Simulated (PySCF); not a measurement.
Ge(F)(Cl)2(OH) (Cl2FGeHO), SMILES [Cl][Ge]([Cl])([OH])[F]. Atoms are numbered in the order given.

```xyz
6

O     -1.6112    -0.8826    -0.5840
Ge    -0.1918    -0.1327     0.1168
F     -0.2076    -0.3628     1.8307
Cl     1.5207    -1.1008    -0.6876
Cl    -0.1483     1.9835    -0.2067
H     -2.4341    -0.4336    -0.3394
```
Charge 0, spin multiplicity 1.

The structure is a stationary point at B3LYP-D3(BJ)/def2-SVP. The structure was generated by enumeration, and PubChem lists no compound with its InChIKey, so it may never have been made. One conformer was computed; it need not be the lowest.

Method: PySCF with PBE/def2-TZVP.

ESP charges are fitted to the potential on shells at 1.4 to 2.0 van der Waals radii. Atomic charges (e):

| atom | IAO | Mulliken | ESP fit | Löwdin | meta-Löwdin |
|---|---|---|---|---|---|
| O1 | -0.71 | -0.46 | -0.49 | -0.18 | -0.67 |
| Ge2 | 1.30 | 0.89 | 0.35 | -0.25 | 1.24 |
| F3 | -0.48 | -0.30 | -0.18 | ___ | -0.46 |
| Cl4 | -0.23 | -0.22 | -0.02 | ___ | -0.22 |
| Cl5 | -0.26 | -0.23 | -0.08 | ___ | -0.25 |
| H6 | 0.38 | 0.32 | 0.42 | ___ | 0.36 |

Complete the blanks. (The exact figures need the calculation; the answer reports its results.)


- F3, Löwdin: -0.10
- Cl4, Löwdin: 0.19
- Cl5, Löwdin: 0.16
- H6, Löwdin: 0.18
